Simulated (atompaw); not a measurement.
Cutoff test, Fr, PAW (atompaw)

| Item | Value |
| --- | --- |
| Element | Fr |
| Generator | atompaw 4.2.0.5 |
| Type | PAW |
| Functional | PBEsol |
| Relativity | scalar-relativistic |
| Frozen core | [Rn] |
| Valence charge | 1 |
| Reference configuration | 6d0 7s0.5 7p0.5 |
| Partial waves | 7s (bound): rc 3.00 bohr; 7s channel at 0.55 Ry: rc 3.00 bohr; 7p (bound): rc 3.00 bohr; 7p channel at 2.2 Ry: rc 3.00 bohr; 6d (bound, empty): rc 3.00 bohr; 6d channel at 1.35 Ry: rc 3.00 bohr |
| Local potential | troulliermartins scheme with l = 3 at 0.5 Ry, radius 2.65 bohr |
| Core correction | smooth core density matched at 2.50 bohr |
| Augmentation charge | sinc compensation charge, radius 2.25 bohr; PAW radius 3.00 bohr; waves and projectors: custom polynom vanderbiltortho |

The pseudo-atom Hamiltonian at the reference potential is diagonalised in spherical Bessel functions j_l(qr) that vanish at 20 bohr, with q² up to the cutoff. All-electron valence levels (Ry): 7s -0.1879, 7p -0.0714, 6d -0.0465.

Question: How do the lowest levels (Ry) of each channel move with the cutoff, and are there ghosts?

Answer:

```tsv
cutoff (Ry)	s #1	s #2	s #3	p #1	p #2	p #3	d #1	d #2	f #1	f #2	Σ f·Δε (mRy)
8	-2.1489	-0.1878	-0.0127	-0.9571	-0.0708	0.0442	-0.0460	0.0403	0.0562	0.1665	0.0
10	-2.1507	-0.1879	-0.0127	-0.9573	-0.0708	0.0442	-0.0460	0.0403	0.0562	0.1663	0.0
400	-2.1614	-0.1879	-0.0127	-0.9575	-0.0708	0.0442	-0.0460	0.0403	0.0561	0.1647	0.0
```

Result: ghost states, extra bound levels that the all-electron valence spectrum of the same l lacks: s at -29.4 eV, p at -13.0 eV (a true bound ghost makes a file unfit for plane-wave use); 10 mRy is reached at 6 Ry and 1 mRy at 6 Ry.

Time and hardware: the atompaw run behind this took 13 s on one thread (processor not recorded).
